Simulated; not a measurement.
Consider the ligand exchange at the Sn–O bond: `C[O][SnH]([Cl])[O]C` + CH₃SH → `C[O][SnH]([Cl])[S]C` + CH₃OH.

Isolated molecules relaxed with PBE0-D4/def2-TZVP; ΔE leaves out vibrations. CCSD(T)/CBS adds triple-zeta CCSD(T) − MP2 to the extrapolated MP2 energy (def2 sets, frozen cores). This one scheme is used for every species. DFT in def2-TZVPP. def2 core potentials past Kr. For Sn outer-core shells are correlated without core-valence functions, which leaves a few kJ/mol of doubt a bond. Each species was taken in one conformer, which may not be the lowest.

```csv
level,ΔE (kcal/mol),difference from CCSD(T)/CBS
PBE-D4,-10.9,-1.5
r2SCAN-D4,-9.5,-0.1
PBE0-D4,-11.4,-2.0
ωB97X-V,-8.4,1.0
r2SCAN,-9.4,0.0
PBE0,-10.7,-1.3
HF/def2-TZVPP,-7.5,1.9
CCSD/def2-TZVPP,-8.3,1.1
CCSD(T)/def2-TZVPP,-8.5,0.9
MP2/CBS(def2),-10.5,-1.1
CCSD(T)/CBS,-9.4,0
```

Largest T1 diagnostic among the species: 0.013.

In def2-TZVPP, CCSD(T) changes the Hartree–Fock value by −1.0 kcal/mol (the triples alone add −0.3 kcal/mol) and MP2 changes it by −2.2 kcal/mol. The D4 term adds −1.2 kcal/mol with B3LYP and −0.7 kcal/mol with PBE0; it sums over pairs of atoms, weighted by their polarisabilities, and B3LYP, whose exchange is more repulsive, gets the larger term.

B3LYP here is the variant with VWN-RPA as its local correlation; programs differ in this.

CCSD(T)/CBS has its own doubt, a few kJ/mol and more with outer-core shells, so smaller differences from it don't rank the levels.

Wall times of runs on species here (6 to 13 atoms): PBE0-D4/def2-TZVPP single point (4 runs), 0.35 to 4.2 s each on 2 to 4 threads, plus one NVIDIA H100 GPU for 2 of the runs; PBE0-D4/def2-TZVP relaxation (4 runs), 2.7 to 43 s each on 2 to 4 threads, plus one NVIDIA H100 GPU for 2 of the runs. They ran on AMD EPYC 7R13 or Intel Xeon 6975P-C (where recorded). Some hosts and some GPUs were shared with other jobs. The program was a development build.
